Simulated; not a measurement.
Reactions of C₄H₅N (`C=CCC#N`).

Program: an electronic-structure code. Geometries: PBE0-D4/def2-TZVP. ΔE: electronic, gas phase. CCSD(T)/CBS adds triple-zeta CCSD(T) − MP2 to the extrapolated MP2 energy (def2 sets, frozen cores). This one scheme is used for every species, atoms too. Functionals use def2-TZVPP. No spin–orbit coupling; open shells (•) take unrestricted orbitals. Spin–orbit coupling would lower the free atoms: a little for C. Elements past krypton have def2 core potentials. For Sn outer-core shells are correlated without core-valence functions, so the limit isn't a true one: a few kJ/mol of doubt a bond, and 10 to 20 or more in all where bonds break to atoms. Each species was taken in one conformer, which may not be the lowest.

| reaction | CCSD(T)/CBS(def2) (eV) |
| --- | --- |
| `C=CCC#N` + `[F][SnH2][F]` → `N#[C][SnH]([F])[F]` + `C=CC` | ? |
| `C=CCC#N` → 4 C• + 5 H• + N• | 45.71 |
| `C=CCC#N` + `CC(=O)O` → `C=CCOC(C)=O` + `C#N` | 0.69 |
| `C=CCC#N` → `C/C=C/C#N` | -0.15 |

Question: Fill in the missing values. (Best estimate.)

Answer: the program gave: `C=CCC#N` + `[F][SnH2][F]` → `N#[C][SnH]([F])[F]` + `C=CC`: -0.20 eV.

Largest T1 diagnostic: 0.015, for `N#[C][SnH]([F])[F]`.

Wall-clock times of runs on species here: PBE0-D4/def2-TZVP vibrational analysis (6 runs), 3.6 s to 1.9 min each. They ran on 2 to 4 threads of Intel Xeon Platinum 8488C (where recorded). Some shared hosts; development build.
